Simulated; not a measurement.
Reactions of C$_{6}$H$_{15}$N (`CCCCCCN`).

Computed with an electronic-structure code on PBE0-D4/def2-TZVP structures; ΔE is electronic, products minus reactants. CCSD(T)/CBS adds triple-zeta CCSD(T) − MP2 to the extrapolated MP2 energy (def2 sets, frozen cores). This one scheme is used for every species. Functionals use def2-TZVPP. Elements past krypton have def2 core potentials. For Br, In outer-core shells are correlated without core-valence functions, which leaves a few kJ/mol of doubt a bond. Scalar relativity is left out up to krypton. One conformer a species, not always the lowest.

```json
{"reaction": "`CCCCCCN` + H₂ → `CCCCN` + `CC`", "ωB97M-V (kJ/mol)": "-62", "HF/CBS(def2) (kJ/mol)": "-85", "B2PLYP (kJ/mol)": "-69", "PBE0-D4 (kJ/mol)": "-63"}
{"reaction": "`CCCCCCN` + CH₃SH → `CCCCCSC` + CH₃NH₂", "ωB97M-V (kJ/mol)": "6", "HF/CBS(def2) (kJ/mol)": "14", "B2PLYP (kJ/mol)": "7", "PBE0-D4 (kJ/mol)": "4"}
{"reaction": "`CCCCCCN` + `C[NH][InH][Cl]` → `CC[N](C)[InH][Cl]` + `CCCCN`", "ωB97M-V (kJ/mol)": "22", "HF/CBS(def2) (kJ/mol)": "28", "B2PLYP (kJ/mol)": "20", "PBE0-D4 (kJ/mol)": "20"}
{"reaction": "`CCCCCCN` + H₂S → `CCCCCCS` + NH₃", "ωB97M-V (kJ/mol)": "-26", "HF/CBS(def2) (kJ/mol)": "-18", "B2PLYP (kJ/mol)": "-25", "PBE0-D4 (kJ/mol)": "-27"}
{"reaction": "`CCCCCCN` + H₂O → `CCCCO` + `CCN`", "ωB97M-V (kJ/mol)": "39", "HF/CBS(def2) (kJ/mol)": "21", "B2PLYP (kJ/mol)": "33", "PBE0-D4 (kJ/mol)": "40"}
{"reaction": "`CCCCCCN` + `[AlH3]` → `NCC[CH2][AlH2]` + `CCC`", "ωB97M-V (kJ/mol)": "-35", "HF/CBS(def2) (kJ/mol)": "-23", "B2PLYP (kJ/mol)": "-35", "PBE0-D4 (kJ/mol)": "-38"}
{"reaction": "`CCCCCCN` + `CBr` → `CCCCCCBr` + CH₃NH₂", "ωB97M-V (kJ/mol)": "-4", "HF/CBS(def2) (kJ/mol)": "-6", "B2PLYP (kJ/mol)": "-5", "PBE0-D4 (kJ/mol)": "-4"}
{"reaction": "`CCCCCCN` + CH₃NH₂ → `CNCCN` + `CCCC`", "ωB97M-V (kJ/mol)": "11", "HF/CBS(def2) (kJ/mol)": "6", "B2PLYP (kJ/mol)": "8", "PBE0-D4 (kJ/mol)": "10"}
{"reaction": "`CCCCCCN` + `CCCC#N` → `CCCCCCCCCC#N` + NH₃", "ωB97M-V (kJ/mol)": "-19", "HF/CBS(def2) (kJ/mol)": "12", "B2PLYP (kJ/mol)": "-6", "PBE0-D4 (kJ/mol)": "-15"}
{"reaction": "`CCCCCCN` + `[InH3]` → `N[CH2][InH2]` + `CCCCC`", "ωB97M-V (kJ/mol)": "2", "HF/CBS(def2) (kJ/mol)": "7", "B2PLYP (kJ/mol)": "-5", "PBE0-D4 (kJ/mol)": "2"}
```

Give the CCSD(T)/CBS values in the same order. (An estimate is asked.)

The program gave: -59, 6, 19, -29, 47, -31, -7, 14, -21, -5 kJ/mol.

Largest T1 diagnostic: 0.015, for `C[NH][InH][Cl]`.

Wall times of runs on species here (2 to 30 atoms): PBE0-D4/def2-TZVPP single point (27 runs), 0.05 to 19 s each on 2 to 4 threads, plus one NVIDIA H100 GPU for 7 of the runs; wB97M-V/def2-TZVPP single point (27 runs), 0.15 to 23 s each on 2 to 4 threads, plus one NVIDIA H100 GPU for 7 of the runs; PBE0-D4/def2-TZVP relaxation (27 runs), 0.15 to 44 s each on 2 to 4 threads, plus one NVIDIA H100 GPU for 7 of the runs; PBE0-D4/def2-TZVP vibrational analysis (18 runs), 0.15 s to 3.7 min each on 2 to 4 threads. They ran on various AMD EPYC, Arm Neoverse and Intel Xeon processors (where recorded). Some hosts and some GPUs were shared, and the program was a development build.
